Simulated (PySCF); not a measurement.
The numbers are results of B3LYP-D3(BJ)/def2-TZVP (PySCF), not measurements. Isolated molecules, 0 K electronic values unless said otherwise. One relaxed conformer stands for a flexible species; it need not be the lowest. B3LYP has the VWN-RPA correlation part, as in Gaussian. Delta-SCF ions had no search for a lower state. Excitations are Tamm–Dancoff values on a coarser integration grid. The basis has no diffuse functions, so Rydberg states are missing or too high.

Reference species (SMILES): `[SiH3]C1CC1` (neutral, multiplicity 1).

T1 excitation (TDA): 7.46 eV
vertical ionisation energy (Delta-SCF): 10.35 eV

Changed species: `S=CC1CC1` (S–C–C–C torsion 147°) (X = thioformyl; the reference has X = silyl).

Q: Predict the effect on the T1 excitation (TDA) and vertical ionisation energy (Delta-SCF).

A: the T1 excitation (TDA) decreases by 5.39 eV, to 2.07 eV; the vertical ionisation energy (Delta-SCF) falls by 1.92 eV, to 8.43 eV.
